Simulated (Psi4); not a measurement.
C5H9O (SMILES CC(C)(C)[C]=O), doublet, at a GFN2-xTB geometry.

The Psi4 input:
```
memory 2 GB

molecule mol {
0 2
C     0.787407    1.416526    0.002472
C     0.223075    0.007554   -0.227319
C    -0.927506    0.047206   -1.240977
C     1.330349   -0.934329   -0.703988
C    -0.281101   -0.435133    1.117081
O    -1.345051   -0.321030    1.637403
H     0.008260    2.090268    0.352004
H     1.585296    1.394748    0.741019
H     1.188246    1.802264   -0.932419
H    -1.335579   -0.949594   -1.392216
H    -0.566246    0.424826   -2.195545
H    -1.724439    0.695476   -0.884197
H     2.138555   -0.971509    0.021857
H     0.942231   -1.941084   -0.839268
H     1.730736   -0.588104   -1.654071
}

set {
  basis sto-3g
  reference uks
}

energy('b3lyp')
print_variables()
```

Problem. What is the computed nuclear repulsion energy (B3LYP/STO-3G (Psi4))?

Solution. 237.5555 Eh

Problem. Give the total energy at the level B3LYP/STO-3G.

Solution. -267.7089 Eh

Problem. What dipole moment does B3LYP/STO-3G give?

Solution. 1.66 D

Problem. Give the <S^2> at the level B3LYP/STO-3G.

Solution. 0.751

These values belong to the state on which the SCF converged, which isn't shown to be the lowest.

Problem. Roughly what does it cost on one core?

Solution. around 19 core-seconds (rough).
